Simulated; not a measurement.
Two isomers of C2H5NSi: A = `[SiH3]C1=NC1`, B = `C1=N[SiH2]C1`.

Calculated with an electronic-structure code (gas phase, PBE0-D4/def2-TZVP geometries, no zero-point term in ΔE). CCSD(T)/CBS is the MP2 limit (def2-TZVPP, def2-QZVPP) plus CCSD(T) − MP2 in def2-TZVPP, frozen cores. DFT in def2-TZVPP. B3LYP here is the variant with VWN-RPA as its local correlation; programs differ in this.

A:

```xyz
9

Si   -0.873    0.042    1.247
C     0.116   -0.293   -0.290
N     0.400   -1.218   -1.092
C     1.010    0.129   -1.366
H     0.064    0.523    2.292
H    -1.854    1.109    0.930
H    -1.559   -1.197    1.681
H     2.076    0.228   -1.184
H     0.619    0.678   -2.218
```

B:

```xyz
9

C    -0.9304   -0.1047    0.7280
N    -0.5102    1.0909    0.9248
Si    0.7735    0.8021   -0.2785
C    -0.1128   -0.8652   -0.3011
H    -1.7966   -0.5208    1.2591
H     2.1591    0.8481    0.2574
H     0.6939    1.6500   -1.4966
H     0.3987   -1.7437    0.0975
H    -0.6752   -1.1566   -1.1907
```

Question: Which is lower in electronic energy at CCSD(T)/CBS, and by how much? (Best estimate.)

Answer: the program gave: B, by 33.0 kcal/mol.

Question: Give E(B) − E(A) in kcal/mol with BLYP-D4, MP2/def2-TZVPP, PBE0-D4, ωB97M-V, B3LYP, B2PLYP, r2SCAN-D4. (Estimate.)

Answer: Computed: BLYP-D4 -29.3, MP2/def2-TZVPP -32.4, PBE0-D4 -33.2, ωB97M-V -33.6, B3LYP -30.9, B2PLYP -31.8, r2SCAN-D4 -32.3. None reverses the order clearly.

Question: Does the order hold for the free energy at 298.15 K (harmonic terms from PBE0-D4)? (An estimate is asked.)

Answer: the program gave: Yes: G(B) − G(A) = -30.0 kcal/mol.

Largest T1 diagnostic: 0.012.

From r2SCAN to r2SCAN0 (25 % exact exchange), in def2-TZVPP and without D4, E(B) − E(A) moves by −1.8 kcal/mol. Leaving LDA and LC-ωPBE aside and taking each functional with its dispersion term where it has one, the values, not all of them listed here, spread over 5.2 kcal/mol, from PBE-QIDH to BLYP-D4. LDA lies −4.3 kcal/mol from PBE without D4.

Wall-clock times of runs on species here (9 atoms): BLYP-D4/def2-TZVPP single point (2 runs), 1.2 to 2.2 s each; PBE0-D4/def2-TZVPP single point (2 runs), 1.7 to 3 s each; B97M-V/def2-TZVPP single point (2 runs), 4.2 to 11 s each; wB97M-V/def2-TZVPP single point (2 runs), 6 to 13 s each; MP2/def2-QZVPP single point (2 runs), 14 to 22 s each; PBE0-D4/def2-TZVP vibrational analysis (2 runs), 68 s to 2.1 min each. They ran on 2 threads of Arm Neoverse V1 or Intel Xeon 6975P-C. The hosts were shared with other jobs. The program was a development build.
